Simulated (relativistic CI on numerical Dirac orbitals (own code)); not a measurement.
**Charge states of nobelium**

Computed by Dirac-Coulomb-Breit CI, orbitals from a KLI potential per configuration, QED by a radiative potential, valence Slater integrals scaled by 0.9 (own radial code, finite nucleus).

Each species is treated in one configuration, given outside its closed core. Radial values are for the open shell of highest l, unscaled and averaged over j; ζ includes the Breit term. Labels give the leading LS character, summed over repeated terms.

| Ion | Configuration | Its lowest level | LS weight (%) | Next level | E (cm⁻¹) | g_J | g√(J(J+1)) | ζ (cm⁻¹) |
| --- | --- | --- | --- | --- | --- | --- | --- | --- |
| No⁷⁴⁺ | 3d¹⁰ | ¹S0 | 100 |  |  |  | 0.00 |  |
| No⁷⁵⁺ | 3d⁹ | ²D5/2 | 100 | ²D3/2 | 2.4845e+06 | 1.177 | 3.48 | 991900 |
| No⁷⁶⁺ | 3d⁸ | ³F4 | 82 | J = 2 (mixed) | 110990 | 1.183 | 5.29 | 1.005e+06 |
| No⁷⁷⁺ | 3d⁷ | ⁴F9/2 | 51 | J = 3/2 (mixed) | 163890 | 1.186 | 5.90 | 1.018e+06 |
| No⁷⁸⁺ | 3d⁶ | J = 4 (mixed) | 43 | J = 2 (mixed) | 107370 | 1.190 | 5.32 | 1.032e+06 |
| No⁷⁹⁺ | 3d⁵ | J = 5/2 (mixed) | 29 | J = 5/2 (mixed) | 2.4551e+06 | 1.197 | 3.54 | 1.045e+06 |
| No⁸⁰⁺ | 3d⁴ | ? | ? | ? | ? | ? | ? | ? |
| No⁸¹⁺ | 3d³ | J = 3/2 (mixed) | 44 | ⁴F5/2 | 2.5735e+06 | 0.753 | 1.46 | 1.073e+06 |
| No⁸²⁺ | 3d² | ³F2 | 69 | ³P0 | 287830 | 0.764 | 1.87 | 1.087e+06 |
| No⁸³⁺ | 3d | ²D3/2 | 100 | ²D5/2 | 2.7575e+06 | 0.772 | 1.50 | 1.101e+06 |
| No⁸⁴⁺ | 3s²3p⁶ | ¹S0 | 100 |  |  |  | 0.00 |  |
| No⁸⁵⁺ | 3s²3p⁵ | ²P°3/2 | 100 | ²P°1/2 | 1.4131e+07 | 1.306 | 2.53 | 9.421e+06 |
| No⁸⁶⁺ | 3s²3p⁴ | ³P2 | 67 | ¹S0 | 234820 | 1.308 | 3.20 | 9.496e+06 |
| No⁸⁷⁺ | 3s²3p³ | J = 3/2 (mixed) | 50 | ⁴S°3/2 | 1.4176e+07 | 1.310 | 2.54 | 9.572e+06 |
| No⁸⁸⁺ | 3s²3p² | ³P0 | 67 | ³P1 | 1.4304e+07 |  | 0.00 | 9.648e+06 |
| No⁸⁹⁺ | 3s²3p | ²P°1/2 | 100 | ²P°3/2 | 1.4586e+07 | 0.624 | 0.54 | 9.725e+06 |
| No⁹⁰⁺ | 3s² | ¹S0 | 100 |  |  |  | 0.00 |  |
| No⁹¹⁺ | 3s | ²S1/2 | 100 |  |  | 1.960 | 1.70 |  |
| No⁹²⁺ | 2s²2p⁶ | ¹S0 | 100 |  |  |  | 0.00 |  |
| No⁹³⁺ | 2s²2p⁵ | ²P°3/2 | 100 | ²P°1/2 | 5.3379e+07 | 1.264 | 2.45 | 3.56e+07 |
| No⁹⁴⁺ | 2s²2p⁴ | ³P2 | 67 | ¹S0 | 767910 | 1.265 | 3.10 | 3.597e+07 |
| No⁹⁵⁺ | 2s²2p³ | J = 3/2 (mixed) | 50 | ⁴S°3/2 | 5.3907e+07 | 1.266 | 2.45 | 3.635e+07 |
| No⁹⁶⁺ | 2s²2p² | ³P0 | 67 | ³P1 | 5.4409e+07 |  | 0.00 | 3.673e+07 |
| No⁹⁷⁺ | 2s²2p | ²P°1/2 | 100 | ²P°3/2 | 5.5642e+07 | 0.555 | 0.48 | 3.711e+07 |

Problem. Fill in the row of No⁸⁰⁺.

Solution. Its lowest level ³P0; LS weight (%) 62; Next level ⁵D1; E (cm⁻¹) 2.5371e+06; g√(J(J+1)) 0.00; ζ (cm⁻¹) 1.059e+06.

Run times: 24 timed runs behind this took 0.05 to 0.09 s of wall time each (median 0.07 s), on one thread (processor not recorded).
